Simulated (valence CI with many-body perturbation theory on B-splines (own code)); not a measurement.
## Cf LVII: one-electron terms

Method: valence CI with perturbative core correlation (CI+MBPT): six valence electrons over a frozen Dirac-Fock core [Kr], radial functions for each j: 7 s, 7 p, 8 d, 6 f, 4 g, 1 h, with the one-electron correlation potential Σ1, the two-electron term Σ2, the three-electron term Σ3, Breit, model QED; selected CI, second order for the rest, scaled by the run's own slope (own B-spline code, finite nucleus).

No measured spectrum was set against this ion. As an estimate, large intervals hold to a few tenths of a per cent, small ones and those within an open d or f shell to about a per cent. Among the levels kept, up to 680 cm⁻¹ of a level comes from second order outside the variational space, and about a tenth of that is noise between levels of different J, which matters for small intervals. The list stops below the first excitations out of the core. Only levels of the ground parity were solved; by the run's estimate the other parity begins above the list, which can be wrong where configurations are misplaced.

These are the spectroscopic orbitals of the CI (the correlating ones are not listed), shaped by the core and the other valence electrons. h is the expectation value of the core's Dirac-Fock operator, without the valence repulsion; Σ1 is computed up to l = 3 at one energy for each symmetry, that of its lowest orbital but kept below the first core excitation, so for empty shells it is not the orbital's own correlation shift; Breit and QED include the response of the core, and the two lowest orbitals of each symmetry also the frequency dependence of Breit exchange, which makes a step in that column.

| Orbital | h (hartree) | Σ1 (cm⁻¹) | Breit (cm⁻¹) | QED (cm⁻¹) | ⟨r⟩ (bohr) |
| --- | --- | --- | --- | --- | --- |
| 5s1/2 | -103.72 | -12811 | 17742 | 13191 | 0.4690 |
| 6s1/2 | -68.089 | -5179 | 9449 | 7176 | 0.7145 |
| 7s1/2 | -48.154 | -2722 | 5497 | 4276 | 1.014 |
| 5p1/2 | -100.56 | -13326 | 26973 | 1850 | 0.4694 |
| 6p1/2 | -66.359 | -5545 | 14708 | 1031 | 0.7189 |
| 7p1/2 | -47.107 | -2955 | 8574 | 622 | 1.023 |
| 5p3/2 | -93.496 | -10388 | 13213 | 2374 | 0.5080 |
| 6p3/2 | -62.551 | -4594 | 7443 | 1351 | 0.7646 |
| 7p3/2 | -44.817 | -2515 | 5162 | 826 | 1.077 |
| 4d3/2 | -146.9 | -25542 | 28196 | -1922 | 0.2812 |
| 5d3/2 | -88.838 | -12451 | 12580 | -678 | 0.4987 |
| 6d3/2 | -59.977 | -5774 | 6840 | -350 | 0.7670 |
| 4d5/2 | -143.77 | -23791 | 17754 | -452 | 0.2889 |
| 5d5/2 | -87.399 | -12095 | 8095 | -44.6 | 0.5080 |
| 6d5/2 | -59.184 | -5565 | 4459 | -8.2 | 0.7781 |
| 4f5/2 | -132.77 | -50249 | 10648 | -2054 | 0.2599 |
| 5f5/2 | -82.56 | -12147 | 4740 | -776 | 0.4898 |
| 4f7/2 | -131.8 | -41347 | 4051 | -1386 | 0.2632 |
| 5f7/2 | -82.099 | -11422 | 1930 | -480 | 0.4934 |
| 5g7/2 | -78.428 |  | 151 | -380 | 0.4533 |
| 5g9/2 | -78.246 |  | -618 | -250 | 0.4552 |

Among the shells of the start configuration 4d6, Σ1 is largest in size for 4d3/2, where it is 0.079 % of h.

Lowest root of each symmetry, sizes in configuration state functions:

```json
{"J": "0", "Parity": "even", "Roots": "4", "Reference": "76", "Variational": "24771", "Second order": "382629", "Change by selected CI (cm⁻¹)": "-17703", "Change by second order (cm⁻¹)": "-33"}
{"J": "1", "Parity": "even", "Roots": "4", "Reference": "168", "Variational": "33036", "Second order": "1366201", "Change by selected CI (cm⁻¹)": "-15001", "Change by second order (cm⁻¹)": "-106"}
{"J": "2", "Parity": "even", "Roots": "8", "Reference": "273", "Variational": "33204", "Second order": "1958996", "Change by selected CI (cm⁻¹)": "-15515", "Change by second order (cm⁻¹)": "-454"}
{"J": "3", "Parity": "even", "Roots": "6", "Reference": "300", "Variational": "31466", "Second order": "2513388", "Change by selected CI (cm⁻¹)": "-14196", "Change by second order (cm⁻¹)": "-431"}
{"J": "4", "Parity": "even", "Roots": "7", "Reference": "321", "Variational": "32270", "Second order": "2541495", "Change by selected CI (cm⁻¹)": "-14543", "Change by second order (cm⁻¹)": "-588"}
{"J": "5", "Parity": "even", "Roots": "2", "Reference": "272", "Variational": "29668", "Second order": "1895337", "Change by selected CI (cm⁻¹)": "-15209", "Change by second order (cm⁻¹)": "-395"}
{"J": "6", "Parity": "even", "Roots": "2", "Reference": "232", "Variational": "30606", "Second order": "1655326", "Change by selected CI (cm⁻¹)": "-15187", "Change by second order (cm⁻¹)": "-219"}
```

Run time: the calculation behind this needed 22 min on one thread of Intel Xeon at 2.3 GHz. The host was shared, so the time is rough.
